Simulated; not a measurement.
Values are calculated unless marked as measured or tabulated.
Task: Lr21+, configuration [Hg] 5f2 (the NIST ground configuration). Level of theory: scalar-relativistic Kohn-Sham, PBEsol, spin-polarised, spherical densities, finite nucleus; open shells are filled with parallel spins first (spin-orbit coupling, left out, can overturn this in heavy ions); Fermi nuclear charge, rms radius 5.95 fm (estimated from 0.836 A^(1/3) + 0.57 fm) (a radial shooting solver on a logarithmic mesh with Libxc functionals). Some entries of the table are withheld. Estimate them.

orbital  occ.  eigenvalue (eV)  <1/r> (bohr^-1)  <r> (bohr)
1s down     1        -154200.2            152.9     0.01143
1s up       1        -154200.2            152.9     0.01143
2s up       1        -30576.60            36.13     0.04792
2s down     1        -30576.57            36.13     0.04792
2p up       3        -24328.72            27.99     0.04634
2p down     3        -24328.69            27.99     0.04634
3s up       1        -8361.375            13.13      0.1241
3s down     1        -8360.801            13.14      0.1241
3p up       3        -6669.459            10.90      0.1311
3p down     3        -6668.844            10.90      0.1311
3d up       5        -5451.904            9.953      0.1201
3d down     5        -5451.407            9.953      0.1201
4s up       1        -2622.962            5.774      0.2654
4s down     1        -2622.595            5.773      0.2655
4p up       3        -2071.467            4.901      0.2911
4p down     3        -2071.140            4.901      0.2910
4d up       5        -1606.880            4.418      0.3001
4d down     5        -1606.506            4.418      0.3001
4f up       7        -1148.137            4.083      0.2877
4f down     7        -1147.573            4.083      0.2876
5s up       1        -975.8480            2.739      0.5263
5s down     1        -974.1409            2.743      0.5258
5p up       3              (1)            2.343      0.5907
5p down     3              (2)            2.346      0.5902
5d up       5        -619.5611            2.048      0.6537
5d down     5        -617.3196            2.050      0.6533
6s up       1        -474.0718            1.443         (3)
6s down     1        -472.1306            1.440         (4)
5f up       2        -453.0309            1.743         (5)
5f down     0        -450.7306            1.744         (6)

Result: 
(1) 5p up eigenvalue (eV): -790.4492
(2) 5p down eigenvalue (eV): -788.3928
(3) 6s up <r> (bohr): 0.9621
(4) 6s down <r> (bohr): 0.9637
(5) 5f up <r> (bohr): 0.7359
(6) 5f down <r> (bohr): 0.7360

Run time: the run behind this took 0.3 s on one thread (processor not recorded).
